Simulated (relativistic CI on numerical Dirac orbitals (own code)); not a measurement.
## Ts48+: computed level list

Method of calculation: Dirac-Coulomb-Breit CI, orbitals from a KLI potential per configuration, QED by a radiative potential, unscaled Slater integrals (own radial code, finite nucleus).

Configurations in the expansion (outside the closed core [Kr] 4d10 4f14): 5s2 5p6 5d, 5s2 5p6 5f, 5s2 5p5 5d2, 5s2 5p6 5g, 5s2 5p6 6s, 5s2 5p5 5d 5f, 5s 5p6 5d2, 5s2 5p5 5d 5g, 5s2 5p6 6p, 5s 5p6 5d 5f, 5s2 5p5 5d 6s, 5s2 5p6 6d, 5p6 5d3, 5p5 5d4, 5p5 5d3 5f. Double excitations out of closed p, d and f shells are left out; levels of such configurations are missing from the list, as are those of other unlisted configurations, and high levels can miss mixing partners. These lack a partner that the ground configuration has and come out too high: 5s2 5p5 5d 5g, 5s2 5p5 5d 6s.

The lowest level is 5s2 5p6 5d 2D_3/2, with 100 % of that term; Hund's rules for 5s2 5p6 5d give 2D with J = 3/2, in agreement.

| No. | Configuration | Term | J | E (eV) | % | jj configuration (%) |
| --- | --- | --- | --- | --- | --- | --- |
| 1 | 5s2 5p6 5d | 2D | 3/2 | 0.000 | 100 | 5d3/2 (100) |
| 2 | 5s2 5p6 5d | 2D | 5/2 | 54.703 | 100 | 5d5/2 (100) |
| 3 | 5p5 5d2(3F) | 4D° | 3/2 | 180.603 | 35 | 5p3/2^3 5d3/2^2 (99) |
| 4 | 5p5 5d2(3F) | 4D° | 1/2 | 182.653 | 79 | 5p3/2^3 5d3/2^2 (96) |
| 5 | 5p5 5d2(3F) | 4F° | 5/2 | 184.418 | 33 | 5p3/2^3 5d3/2^2 (98) |
| 6 | 5p5 5d2(3F) | 2G° | 7/2 | 185.494 | 35 | 5p3/2^3 5d3/2^2 (100) |
| 7 | 5p5 5d2(1S) | 2P° | 3/2 | 193.478 | 35 | 5p3/2^3 5d3/2^2 (99) |
| 8 | 5p5 5d2(3F) | 4D° | 5/2 | 232.381 | 47 | 5p3/2^3 5d3/2 5d5/2 (100) |
| 9 | 5p5 5d2(3F) | 4G° | 9/2 | 235.461 | 69 | 5p3/2^3 5d3/2 5d5/2 (100) |
| 10 | 5p5 5d2(3F) | 4F° | 7/2 | 236.366 | 42 | 5p3/2^3 5d3/2 5d5/2 (98) |
| 11 | 5p5 5d2(3F) | 4D° | 3/2 | 238.408 | 46 | 5p3/2^3 5d3/2 5d5/2 (98) |
| 12 | 5p5 5d2(3P) | 4P° | 5/2 | 238.656 | 36 | 5p3/2^3 5d3/2 5d5/2 (99) |
| 13 | 5p5 5d2(1G) | 2H° | 11/2 | 239.720 | 74 | 5p3/2^3 5d3/2 5d5/2 (99) |
| 14 | 5p5 5d2(3F) | 2G° | 7/2 | 240.380 | 45 | 5p3/2^3 5d3/2 5d5/2 (100) |
| 15 | 5p5 5d2(3P) | 2S° | 1/2 | 242.264 | 36 | 5p3/2^3 5d3/2 5d5/2 (100) |
| 16 | 5p5 5d2(1G) | 2G° | 7/2 | 244.821 | 33 | 5p3/2^3 5d3/2 5d5/2 (99) |
| 17 | 5p5 5d2(3P) | 4D° | 5/2 | 245.173 | 46 | 5p3/2^3 5d3/2 5d5/2 (100) |
| 18 | 5p5 5d2(3P) | 4S° | 3/2 | 246.446 | 37 | 5p3/2^3 5d3/2 5d5/2 (99) |
| 19 | 5p5 5d2(1G) | 2G° | 9/2 | 247.329 | 65 | 5p3/2^3 5d3/2 5d5/2 (100) |
| 20 | 5p5 5d2(1G) | 2F° | 5/2 | 255.555 | 68 | 5p3/2^3 5d3/2 5d5/2 (80) |
| 21 | 5p5 5d2(3F) | 2D° | 3/2 | 261.071 | 47 | 5p3/2^3 5d3/2 5d5/2 (98) |
| 22 | 5p5 5d2(3P) | 2P° | 1/2 | 266.052 | 76 | 5p3/2^3 5d3/2 5d5/2 (96) |
| 23 | 5p5 5d2(3F) | 4G° | 11/2 | 289.835 | 74 | 5p3/2^3 5d5/2^2 (99) |
| 24 | 5p5 5d2(1D) | 2F° | 7/2 | 291.052 | 37 | 5p3/2^3 5d5/2^2 (73) |
| 25 | 5p5 5d2(1D) | 2D° | 5/2 | 292.473 | 54 | 5p3/2^3 5d5/2^2 (100) |
| 26 | 5p5 5d2(3F) | 4F° | 9/2 | 294.449 | 51 | 5p3/2^3 5d5/2^2 (100) |
| 27 | 5p5 5d2(1D) | 2P° | 1/2 | 298.216 | 59 | 5p3/2^3 5d5/2^2 (99) |
| 28 | 5s2 5p6 5f | 2F° | 5/2 | 299.815 | 78 | 5f5/2 (78) |
| 29 | 5p5 5d2(1D) | 2F° | 7/2 | 301.474 | 39 | 5p3/2^3 5d5/2^2 (79) |
| 30 | 5p5 5d2(1S) | 2P° | 3/2 | 307.316 | 56 | 5p3/2^3 5d5/2^2 (100) |
| 31 | 5p5 5d2(3P) | 2P° | 3/2 | 318.470 | 56 | 5p3/2^3 5d5/2^2 (97) |
| 32 | 5s2 5p6 5f | 2F° | 7/2 | 319.171 | 52 | 5f7/2 (52) |
| 33 | 5p5 5d2(3F) | 2D° | 5/2 | 321.551 | 56 | 5p3/2^3 5d5/2^2 (95) |
| 34 | 5s2 5p6 6s | 2S | 1/2 | 398.717 | 100 | 6s (100) |
| 35 | 5s2 5p5 5d 5f | 4G | 5/2 | 460.109 | 86 | 5p3/2^3 5d3/2 5f5/2 (99) |
| 36 | 5s2 5p6 6p | 2P° | 1/2 | 461.793 | 99 | 6p1/2 (99) |
| 37 | 5s2 5p5 5d 5f | 4G | 7/2 | 467.630 | 41 | 5p3/2^3 5d3/2 5f5/2 (94) |
| 38 | 5s2 5p5 5d 5f | 2I | 11/2 | 467.751 | 47 | 5p3/2^3 5d3/2 5f5/2 (100) |
| 39 | 5s2 5p5 5d 5f | 4H | 9/2 | 470.761 | 32 | 5p3/2^3 5d3/2 5f5/2 (100) |
| 40 | 5s2 5p5 5d 5f | 4F | 3/2 | 471.036 | 31 | 5p3/2^3 5d3/2 5f5/2 (99) |
| 41 | 5s2 5p5 5d 5f | 4D | 1/2 | 471.248 | 65 | 5p3/2^3 5d3/2 5f5/2 (98) |
| 42 | 5s2 5p5 5d 5f | 2D | 5/2 | 472.168 | 30 | 5p3/2^3 5d3/2 5f5/2 (96) |
| 43 | 5s2 5p5 5d 5f | 2F | 7/2 | 474.400 | 32 | 5p3/2^3 5d3/2 5f5/2 (99) |
| 44 | 5s2 5p5 5d 5f | 4F | 3/2 | 477.875 | 72 | 5p3/2^3 5d3/2 5f5/2 (91) |
| 45 | 5s2 5p5 5d 5f | 4F | 5/2 | 478.997 | 36 | 5p3/2^3 5d3/2 5f5/2 (91) |

Energies count from the lowest computed level; ° marks odd parity. Percentages are summed over parent terms; the parents shown are those of the largest component, closed shells are left out there. Filled j subshells are mostly left out of the jj labels.

The mean weight of the leading LS term, summed over parents, in these 45 levels is 55 %, and that of the leading jj configuration (from the same eigenvectors) 95 %, so jj coupling describes them better and the LS labels are nominal.

At this charge energies of transitions that change n are usually good to better than 1 %, and those within a shell (Δn = 0) to a few per cent.

LS names give the leading component of a level, which can be under half, so a name can repeat, a term be missing and a line seem to break the LS rules.

Timing: the run behind this needed 3 s of wall time on one thread of Arm Neoverse N1. The host was shared, so the time is rough.
